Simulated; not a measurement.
Two members of one family (Series [CuX2]-), computed with an electronic-structure code in the gas phase. The two geometries come from different levels. Names give formal oxidation states. A dash marks a value that wasn't run or was left out as unsound. The structures are stationary points that may keep the symmetry of their start. Remarks come from the PBE and PBE0 runs and from stability tests at other levels; not every state was tested. A HOMO above zero means that the electron is unbound at that level and held by the basis, or that self-interaction error raises the level; the energy of removing that electron tells which. HOMO above LUMO (over both spins in singlets and doublets, within one spin in higher multiplets; at PBE or PBE0), or a gap under 0.15 eV within one spin, warns that the state may not be the lowest or that an electron is smeared out.

First: [Cu(OH)2]- (singlet, charge -1, r2SCAN-D4/def2-TZVPD geometry).

Cartesian coordinates in Å:
```
Cu -0.016 0.144 0.151
O -1.835 0.122 0.075
H -2.098 -0.806 0.020
O 1.793 0.260 0.324
H 2.156 0.281 -0.569
```

| level | HOMO (eV) | vertical IE (eV) |
| --- | --- | --- |
| PBE-D4/def2-SVPD | 0.86 | – |
| PBE-D4/def2-TZVPD | 0.72 | 2.78 |
| r2SCAN-D4/def2-TZVPD | 0.58 | 2.75 |
| B97M-V/def2-TZVPD | 0.30 | – |
| PBE0-D4/def2-SVPD | -0.67 | – |

Metal–donor distances: 2 × O 1.82 Å. Remarks: HOMO above zero at PBE or PBE0, restricted SCF unstable in HF, gap within one spin near zero at PBE or PBE0 (neutral doublet).

Second: [Cu(CN)2]- (singlet, charge -1, r2SCAN-D4/def2-SVPD geometry).

```xyz
5

Cu   -0.0021    0.0034    0.0014
C    -1.2591   -1.1045    0.8136
N    -2.0497   -1.8070    1.3210
C     1.2578    1.1073   -0.8118
N     2.0532    1.8007   -1.3241
```

Estimate how these quantities change from the first to the second (second minus first).


```tsv
level	Δ HOMO (eV)	Δ vertical IE (eV)
PBE-D4/def2-SVPD	-2.53	–
PBE-D4/def2-TZVPD	-2.50	2.41
r2SCAN-D4/def2-TZVPD	-2.43	2.39
B97M-V/def2-TZVPD	-2.16	–
PBE0-D4/def2-SVPD	-2.41	–
```

Metal–donor distances: 2 × C 1.86 Å.

Run times: 22 timed runs behind this (inputs of 5 atoms) took 0.55 to 67 s of wall time each (median 2.6 s), on 4 threads of Arm Neoverse V2. Of these: PBE-D4/def2-SVPD single point (2 runs), 0.55 to 0.8 s each; PBE0-D4/def2-SVPD single point (2 runs), 0.65 to 1.1 s each; PBE-D4/def2-TZVPD single point (6 runs), 0.75 to 13 s each; B97M-V/def2-TZVPD single point (2 runs), 2.9 to 6 s each; r2SCAN-D4/def2-TZVPD single point (6 runs), 1.8 to 67 s each; r2SCAN-D4/def2-TZVPD relaxation, 16 s. Each time covers all that its run computed. The hosts were shared with other jobs. The program was a development build.
